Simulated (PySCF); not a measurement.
C2H6F2GeO2

The system: C2H6F2GeO2, a molecule drawn to mimic a surface site (built as: Ge site whose three back bonds go to F, OCH3, OCH3; end group F); neutral, singlet. The structure, one conformer, was relaxed in the gas phase by PBE0-D3(BJ)/def2-SVP. No frequency run checks that it is a minimum.

SMILES: C[O][Ge]([F])([F])[O]C

```xyz
13

Ge   -0.026   -0.060    0.182
F    -0.353   -1.600    0.883
O    -1.281    0.423   -0.908
C    -2.599    0.637   -0.443
O     1.483   -0.087   -0.664
C     2.662   -0.521   -0.015
F     0.033    0.993    1.546
H    -3.190    1.010   -1.291
H    -2.635    1.388    0.364
H    -3.061   -0.296   -0.080
H     2.554   -1.536    0.403
H     2.959    0.167    0.795
H     3.464   -0.538   -0.766
```
(Å; atoms numbered from 1)

Shieldings: GIAO PBE0/pcSseg-1. Shifts are against computed references at the same level: C TMS (σ 184.4 ppm), H TMS (σ 31.27 ppm). Core levels by delta-SCF with SCAN, pcX-2 on the ionised atom and pcseg-1 elsewhere, spin-free X2C; from the vacuum level, for chosen atoms.

(1) Give the shieldings and core levels atom by atom.

(2) By CAM-B3LYP/def2-SVPD (TDDFT singlets, Tamm-Dancoff triplets, ionisation by delta-SCF), where does absorption start, and what does vertical ionisation take?

Results:

(1) 
```json
{"atoms": "Ge1", "bonded to": "2 F + 2 O", "σ (ppm)": "1415.8", "δ (ppm)": "-", "core level (eV)": "-"}
{"atoms": "F2", "bonded to": "1 Ge", "σ (ppm)": "350.4", "δ (ppm)": "-", "core level (eV)": "1s 692.04"}
{"atoms": "O3 O5", "bonded to": "1 C + 1 Ge", "σ (ppm)": "301.8", "δ (ppm)": "-", "core level (eV)": "1s 538.83"}
{"atoms": "C4 C6", "bonded to": "1 O + 3 H", "σ (ppm)": "129.3", "δ (ppm)": "55.2", "core level (eV)": "1s 292.88"}
{"atoms": "F7", "bonded to": "1 Ge", "σ (ppm)": "350.8", "δ (ppm)": "-", "core level (eV)": "1s 692.04"}
{"atoms": "H8 H9 H10", "bonded to": "1 C", "σ (ppm)": "27.38", "δ (ppm)": "3.89", "core level (eV)": "-"}
{"atoms": "H11 H12 H13", "bonded to": "1 C", "σ (ppm)": "27.38", "δ (ppm)": "3.89", "core level (eV)": "-"}
```

Values are those of this one static structure, with the three H of a rotating XH3 group averaged; atoms that internal rotation interchanges would show their mean in an NMR spectrum.

(2) The first singlet with intensity lies at 7.21 eV (f 0.012); what lies below it is dark. The lowest singlet lies at 6.81 eV (f 0.000), the strongest of the first 6 at 8.84 eV (f 0.053), the lowest triplet at 6.40 eV; vertical ionisation takes 11.22 eV.

Shieldings and excitations lack spin-orbit coupling, which matters at and next to atoms heavier than Zn.

The 3 runs behind this took 3.4 min in all, one thread each of Arm Neoverse V2 on a shared host, launched as `OMP_NUM_THREADS=1 python cluster_run.py task.json out`.
